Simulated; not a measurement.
Problem. The mean radii <r> (bohr) of the occupied orbitals of an atom or ion are listed with their occupations. All-electron calculation, Dirac Kohn-Sham, PBE, spin-unpolarised, spherical densities, finite nucleus; Fermi nuclear charge, rms radius of each element as measured or else 0.836 A^(1/3) + 0.57 fm. Program: a radial shooting solver on a logarithmic mesh with Libxc functionals.

| orbital | occ. | <r> |
|---|---|---|
| 1s1/2 | 2 | 0.009813 |
| 2s1/2 | 2 | 0.03980 |
| 2p1/2 | 2 | 0.03079 |
| 2p3/2 | 4 | 0.04373 |

Name the element and its charge. Open shells, if any, fill j = l - 1/2 first.

Solution. Z = 112, copernicium, charge +102: Cn102+ in [Ne]. The 1s radius gives Z: for a bare nucleus <r> = (2 gamma + 1)/(2Z) with gamma = sqrt(1 - (Z/c)^2), 0.009609 bohr for Z = 112, and screening makes it slightly larger (0.009813 here). The occupations add up to 10, and the charge is Z minus that.

Run time: the calculation behind this took 0.05 s of wall time on one thread (processor not recorded).
